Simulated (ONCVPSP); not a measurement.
**Scattering properties, ONCV potential for Es (Z = 99)**

```json
{"Element": "Es (Z = 99)", "Generator": "ONCVPSP 4.0.1", "Type": "optimised norm-conserving Vanderbilt (ONCV)", "Functional": "PBE", "Relativity": "scalar-relativistic", "Frozen core": "[Xe] 4f14 5d10", "Valence charge": "21", "Reference configuration": "5f11 6s2 6p6 7s1 (charge +1)", "Partial waves": "6s+7s: rc 2.40 bohr, ncon 4, nbas 8, qcut 4.2 1/bohr, 2 projectors; 6p: rc 2.10 bohr, ncon 4, nbas 7, qcut 6.4 1/bohr, 1 projector; d scattering state at 0.32 Ha: rc 1.95 bohr, ncon 4, nbas 7, qcut 5.8 1/bohr, 1 projector; 5f: rc 1.10 bohr, ncon 4, nbas 7, qcut 11.4 1/bohr, 2 projectors, debl 3.9 Ha", "Local potential": "polynomial inside 0.90 bohr (lpopt 5, dvloc0 0 Ha)", "Core correction": "Teter function, fcfact 3.5, rcfact 1.45"}
```

In the d channel the program set the typed energies aside and used 0.050 Ha.

The phase is arctan(r·R′/R) of the radial function R(r), unwrapped; energies in Ha, scanned from -4 to 5 Ha. A pole is an energy at which the radial function vanishes at the test radius. The pseudo phase is shifted by a multiple of π to meet the all-electron one at the reference energy, and phase errors are pseudo minus all-electron; the curves can meet again beyond the range given. Levels narrower than the energy grid can be missing from the lists of poles. n/a: not evaluated, since a narrow level or a reset projector energy made the automatic matching unsafe.

| channel | radius (bohr) | reference energy (Ha) | poles, all-electron | poles, pseudo | unbroken range about the reference energy with phases within 0.05 rad | phase error 1 Ha above the reference energy (rad) |
| --- | --- | --- | --- | --- | --- | --- |
| s | 2.44 | -0.35 | -2.31, 2.17 | -2.31, 1.86, 3.48 | below 2.0 | -0.005 |
| p | 2.13 | -1.15 | -0.49 | -0.50, 3.83 | below 0.7 | -0.008 |
| d | 1.98 | 0.05 | 2.06 | 1.98 | n/a | n/a |
| f | 1.12 | -0.41 | 2.87 | 2.87 | the whole range | -0.000 |

Note: ghosts flagged at negative energy: s at -388.2 eV, p at -286.5 eV, d at -93.3 eV; no localised positive-energy state flagged. A true bound ghost makes a file unfit for plane-wave use.

Phases in the d channel:

| E (Ha) | all-electron | pseudo |
| --- | --- | --- |
| -3.98 | 1.334 | 4.461 |
| -3.50 | 1.308 | 4.369 |
| -3.02 | 1.275 | 1.283 |
| -2.54 | 1.229 | 1.230 |
| -2.06 | 1.159 | 1.158 |
| -1.58 | 1.039 | 1.037 |
| -1.10 | 0.792 | 0.788 |
| -0.62 | 0.180 | 0.175 |
| -0.14 | -0.724 | -0.725 |
| 0.34 | -1.172 | -1.172 |
| 0.82 | -1.364 | -1.365 |
| 1.30 | -1.468 | -1.472 |
| 1.78 | -1.538 | -1.545 |
| 2.26 | -1.593 | -1.605 |
| 2.74 | -1.644 | -1.665 |
| 3.22 | -1.698 | -1.740 |
| 3.70 | -1.768 | -1.860 |
| 4.18 | -1.876 | -2.150 |
| 4.66 | -2.100 | -3.232 |

Run time: the ONCVPSP run behind this took 6.3 s (wall time) on one thread (processor not recorded).
